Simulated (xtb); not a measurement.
C4H12N2Sb, charge -1, singlet, at a GFN2-xTB geometry of the parent state (a state made from the parent by changing its charge); GFN1-xTB in xtb 6.7.1.

Here is a job for xtb.
```
$ xtb mol.xyz --gfn 1 --chrg -1 --uhf 0 --json

# file mol.xyz
19

Sb     0.23764680    -0.09261147     0.77843802
N     -0.52305611     1.56822298    -0.16899013
C     -0.73621053     1.60312201    -1.58608888
C     -0.18680246     2.84829050     0.38618458
H     -1.57698239     2.26545250    -1.81429636
H      0.14248226     1.97216852    -2.13270682
H     -0.97408735     0.59766838    -1.92268459
H      0.72834947     3.26937282    -0.05140883
H     -1.00165608     3.55544295     0.20457249
H     -0.04366713     2.75342243     1.46142684
N     -0.20021421    -1.32754175    -0.84810534
C     -0.78307819    -2.59928286    -0.49728625
C      0.87981648    -1.50517900    -1.79027345
H     -1.21864367    -3.05064239    -1.39312358
H     -0.05339321    -3.31042188    -0.08556942
H     -1.57529242    -2.44540605     0.23285111
H      1.65872818    -2.18868820    -1.42397002
H      0.48088329    -1.92113436    -2.72027085
H      1.33383221    -0.54052244    -2.01070625
```

Problem. What does xtb print? Leave out banner, timings and long lists.

Solution. 
```
   ID    Z sym.   atoms
    1   51 Sb     1
    2    7 N      2, 11
    3    6 C      3, 4, 12, 13
    4    1 H      5-10, 14-19

           -------------------------------------------------
          |                Calculation Setup                |
           -------------------------------------------------

           -------------------------------------------------
          |                 G F N 1 - x T B                 |
           -------------------------------------------------

          ...................................................
          :                      SETUP                      :
          :.................................................:
          :  # basis functions                  58          :
          :  # atomic orbitals                  57          :
          :  # shells                           39          :
          :  # electrons                        44          :
          :  # halogen bonds                     0          :
          :  max. iterations                   250          :
          :  Hamiltonian                  GFN1-xTB          :
          :  restarted?                      false          :
          :  GBSA solvation                  false          :
          :  PC potential                    false          :
          :  electronic temp.          300.0000000     K    :
          :  accuracy                    1.0000000          :
          :  -> integral cutoff          0.2500000E+02      :
          :  -> integral neglect         0.1000000E-07      :
          :  -> SCF convergence          0.1000000E-05 Eh   :
          :  -> wf. convergence          0.2000000E-04 e    :
          :  Broyden damping             0.4000000          :
          :  net charge                         -1          :
          :  unpaired electrons                  0          :
          ...................................................

 iter      E             dE          RMSdq      gap      omega  full diag
   1    -24.1221276 -0.241221E+02  0.709E+00    2.51       0.0  T
   2    -24.1773951 -0.552675E-01  0.443E+00    1.88       1.0  T
   3    -24.1275487  0.498464E-01  0.178E+00    2.52       1.0  T
   4    -24.1910332 -0.634846E-01  0.391E-01    2.15       1.0  T
   5    -24.1921022 -0.106900E-02  0.482E-02    2.18       1.0  T
   6    -24.1921159 -0.137080E-04  0.103E-02    2.18       2.2  T
   7    -24.1921164 -0.513344E-06  0.428E-03    2.18       5.4  T
[...]
         :: total energy             -23.955818006925 Eh    ::
[...]
    13C     0.06963 -0.01818   0.990  2.940  0.000
    14H    -0.03467  0.02710   1.035  0.000  0.000
    15H    -0.04356  0.01647   1.044  0.000  0.000
    16H    -0.04236  0.02078   1.042  0.000  0.000
    17H    -0.05191  0.00817   1.052  0.000  0.000
    18H    -0.03756  0.02405   1.038  0.000  0.000
    19H    -0.02897  0.03484   1.029  0.000  0.000

Wiberg/Mayer (AO) data.
largest (>0.10) Wiberg bond orders for each atom

 ---------------------------------------------------------------------------
     #   Z sym  total        # sym  WBO       # sym  WBO       # sym  WBO
 ---------------------------------------------------------------------------
     1  51 Sb   1.505 --    11 N    0.822     2 N    0.800
     2   7 N    2.940 --     4 C    1.024     3 C    1.017     1 Sb   0.800
     3   6 C    3.990 --     2 N    1.017     7 H    0.994     6 H    0.989
                             5 H    0.988
     4   6 C    3.995 --     2 N    1.024    10 H    1.005     8 H    0.990
                             9 H    0.990
     5   1 H    1.024 --     3 C    0.988
     6   1 H    1.014 --     3 C    0.989
     7   1 H    1.035 --     3 C    0.994
     8   1 H    1.018 --     4 C    0.990
     9   1 H    1.027 --     4 C    0.990
    10   1 H    1.020 --     4 C    1.005
    11   7 N    2.996 --    12 C    1.025    13 C    1.023     1 Sb   0.822
    12   6 C    3.995 --    11 N    1.025    16 H    1.001    15 H    0.995
                            14 H    0.988
    13   6 C    3.994 --    11 N    1.023    19 H    1.000    17 H    0.991
                            18 H    0.987
    14   1 H    1.025 --    12 C    0.988
    15   1 H    1.015 --    12 C    0.995
    16   1 H    1.064 --    12 C    1.001
    17   1 H    1.031 --    13 C    0.991
    18   1 H    1.025 --    13 C    0.987
    19   1 H    1.061 --    13 C    1.000
 ---------------------------------------------------------------------------

Topologies differ in total number of bonds
Writing topology from bond orders to xtbtopo.mol

 dipole moment from electron density (au)
     X       Y       Z
   0.6979  -0.2062   0.1300  total (Debye):    1.879

           -------------------------------------------------
          | TOTAL ENERGY              -23.955818006925 Eh   |
          | GRADIENT NORM               0.058003320427 Eh/α |
          | HOMO-LUMO GAP               2.181038894380 eV   |
           -------------------------------------------------

normal termination of xtb
```
